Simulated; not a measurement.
Reactions of C3H5NO2, SMILES `O=C=CNCO`.

Gas-phase electronic energies from the program, PBE0-D4/def2-TZVP geometries. CBS: MP2 limit from def2 TZ/QZ plus the TZ coupled-cluster correction, frozen cores. This one scheme is used for every species, atoms too. DFT in def2-TZVPP. Open shells (•) are unrestricted, without spin–orbit coupling. Spin–orbit coupling would lower the free atoms: a little for C, O. Each species was taken in one conformer, which may not be the lowest.

| reaction | CCSD(T)/CBS(def2) (eV) |
| --- | --- |
| `O=C=CNCO` + `CBO` → `CBOCO` + `NC=C=O` | 0.00 |
| `O=C=CNCO` + CH₃NH₂ → `CNCO` + `NC=C=O` | -0.16 |
| `O=C=CNCO` → `C/N=C(/O)C=O` | ? |
| `O=C=CNCO` → 3 C• + 5 H• + N• + 2 O• | 46.79 |

Fill in the missing values. (Estimate.)

The calculation gave: `O=C=CNCO` → `C/N=C(/O)C=O`: -0.89 eV.

Largest T1 diagnostic: 0.015, for `NC=C=O`.

Wall-clock times of runs on species here: CCSD(T)/def2-TZVPP single point (7 runs), 7 s to 4.1 min each. They ran on 2 to 4 threads of Arm Neoverse V1 or Arm Neoverse V2 (where recorded). Some shared hosts; development build.
